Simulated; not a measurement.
The numbers below are computed, except where a source is named.
All-electron atom: neutral tennessine in [Rn] 5f13.5 6d10 7s1.5 7p6 (fractional occupations, a model configuration). Code: a radial shooting solver on a logarithmic mesh with Libxc functionals. Model: Dirac Kohn-Sham, LDA (Slater exchange, Perdew-Wang correlation), spin-unpolarised, spherical densities, finite nucleus; open shells fill j = l - 1/2 first; Fermi nuclear charge, rms radius 6.13 fm (estimated from 0.836 A^(1/3) + 0.57 fm).

Normalised radial functions P(r) = r R(r) (large component), r in bohr:

```
   r/bohr * 7s1/2, o 7p3/2 (the largest magnitude, 0.888, reaches the edge; | marks zero, & curves that meet)
 0.002112                             o  *
 0.003413                             o  *
 0.005515                             |o*
 0.008913                             *o
   0.0144                          *  | o
  0.02309                         *   |  o
  0.03732                            *|o
  0.06031                           o |    *
  0.09747                          o  | *
   0.1575                      *      |  o
   0.2525                             | o*
   0.4081                       o     |     *
   0.6595              *              |    o
    1.066                             |      o*
    1.723                o            |                          *
    2.784         o                   |           *
    4.463                   o         | *
    7.212                           o *
```

7s1/2: eigenvalue -26.002 eV, 6 radial nodes at r = 0.00902, 0.0408, 0.107, 0.231, 0.463, 0.960 bohr, <r> = 1.85 bohr, 90 % of the charge inside 2.64 bohr. 7p3/2: eigenvalue -5.643 eV, 5 radial nodes at r = 0.0458, 0.127, 0.278, 0.574, 1.27 bohr, <r> = 3.01 bohr, 90 % of the charge inside 4.48 bohr.

The run behind this took 0.29 s of wall time on one thread (processor not recorded).
